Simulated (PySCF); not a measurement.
Species: C5H14GaN.
Atom-mapped SMILES: `[CH3:1][N+:2]1([CH3:3])[CH2:4][CH2:5][CH2:6][GaH2-:7]1`

Geometry (PBE0-D3(BJ)/def2-SVP, Å), atoms numbered from 1 in this order:
```xyz
21
C5H14GaN angstrom
C      2.120    1.492   -1.300
N      1.532    0.785   -0.163
C      2.582    0.280    0.718
C      0.577    1.642    0.570
C     -0.731    1.792   -0.195
C     -1.323    0.419   -0.526
Ga     0.233   -0.798   -0.896
H      2.792    0.816   -1.845
H      2.689    2.378   -0.962
H      1.336    1.815   -1.996
H      2.132   -0.289    1.542
H      3.243   -0.395    0.157
H      3.188    1.106    1.134
H      1.049    2.618    0.797
H      0.375    1.144    1.532
H     -1.408    2.420    0.411
H     -0.551    2.368   -1.119
H     -1.887    0.030    0.338
H     -2.032    0.486   -1.365
H      0.766   -0.984   -2.376
H      0.537   -1.950    0.151
```

NICS = −σ at a ghost point: NICS(0) at the centroid of the ring atoms, NICS(1) 1 Å to either side along the normal of their mean plane, zz for the tensor component along that normal. Level: GIAO PBE0/pcSseg-1 (PySCF, non-relativistic, gas phase) on the PBE0-D3(BJ)/def2-SVP geometry, one conformer. Spin–orbit coupling is left out although an atom past zinc is present.

Ring bond lengths (Å), with Mayer bond orders in brackets: N2–C4 1.477 (0.88), C4–C5 1.523 (1.04), C5–C6 1.531 (1.01), C6–Ga7 2.009 (0.81), Ga7–N2 2.175 (0.27).

Q: Give the NICS values of each ring in ppm.

A: 
```
           ring                                                    type  NICS(0)  NICS(1), two faces  NICS(1)zz, two faces  rms pucker (Å)  centre to ring atoms, mean (Å)
N2–C4–C5–C6–Ga7  5-membered ring with Ga and N; formal bonds all single     -5.0         -2.9 / -3.4           -0.3 / -0.8            0.19                            1.45
```

Q: What can be read from them?

A: 
- N2–C4–C5–C6–Ga7: mean NICS(1)zz -0.5 ppm, near zero. N2, C4, C5, C6, Ga7 have four or more neighbours; no verdict on aromaticity is drawn.

Q: List the ring angles and the Hirshfeld charges of the ring atoms.

A: 
- N2–C4–C5–C6–Ga7: N2 101.7° (-0.022 e), C4 111.3° (-0.017 e), C5 110.6° (-0.075 e), C6 106.5° (-0.203 e), Ga7 87.7° (+0.276 e); sum 517.8° against 540° for a flat convex ring.

Q: How do the values depend on the level or the medium?

A: 
| level | NICS(0), N2–C4–C5–C6–Ga7 | mean NICS(1)zz, N2–C4–C5–C6–Ga7 |
| --- | --- | --- |
| PBE0/pcSseg-1, gas | -5.0 | -0.5 |
| WP04/pcSseg-1, gas | -4.5 | -0.1 |

The geometry is the same throughout.

Wall-clock times with 21 atoms in the input: PBE0/pcSseg-1 NMR shielding, 2.1 min; WP04/pcSseg-1 NMR shielding, 2.5 min. They ran on one thread (processor not recorded). The times give a sense of scale, and aren't a controlled comparison.
